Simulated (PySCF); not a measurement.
Consider tribromofluoromethane, `FC(Br)(Br)Br` (CBr3F). Atom numbers as in the mapped SMILES `[F:1][C:2]([Br:3])([Br:4])[Br:5]`.

These are calculated values, ωB97X-D3(BJ)/ma-def2-TZVP in PySCF (grid level 2) at geometries from PBE0-D3(BJ)/def2-SVP. Thermal corrections: PBE0-D3(BJ)/def2-SVP frequencies, unscaled, ideal gas at 298.15 K and 1 bar, quasi-RRHO entropy.

(1) What are the vertical and the adiabatic ionisation energy for forming the radical cation?

(2) Where does the unpaired spin of the relaxed radical cation sit?

(3) What oxidation potential follows in DMF (IEF-PCM), given that Fc+/Fc comes at 4.54 V absolute with this functional and basis?

(4) How far is −ε(HOMO) from the vertical value by ΔSCF?

Answers

(1) 10.84 eV vertical and 10.74 eV adiabatic, the latter with zero-point energy.

(2) Br3 (bromine) 0.35, Br4 (bromine) 0.34, Br5 (bromine) 0.33 (intrinsic atomic orbital populations).

(3) In the gas phase ΔG of oxidation is 10.710 eV, and solvation is -5.2 kJ/mol for the parent and -222.2 kJ/mol for the product, so the absolute potential is 8.46 V, or 3.92 V against Fc+/Fc. Fc+/Fc in DMF, 4.54 V, is ωB97X-D3(BJ)/ma-def2-TZVP on PBE0-D3(BJ)/def2-SVP structures with GFN2-xTB thermal terms. Benchmark calculations put it near 5.0 V in acetonitrile and DMSO, so it is about 0.5 V low, and the value against it can read up to that much too high. The solvent is electrostatics only, on gas-phase structures; the absolute scale refers to an electron at rest in vacuum.

(4) −ε(HOMO) = 10.75 eV, which is 0.10 eV below the ΔSCF value.

Note: spin-orbit coupling is left out of the energies, which matters for open shells on the heavier atoms; atoms from Ga to Kr are treated without relativity.

Differences come from unrounded values, so a last digit can differ from that of the printed terms.

The PySCF run behind this (5 atoms in its input) took 26 min on one thread of Arm Neoverse N1, with a peak memory of 0.8 GiB. The host was shared, so the time is rough.
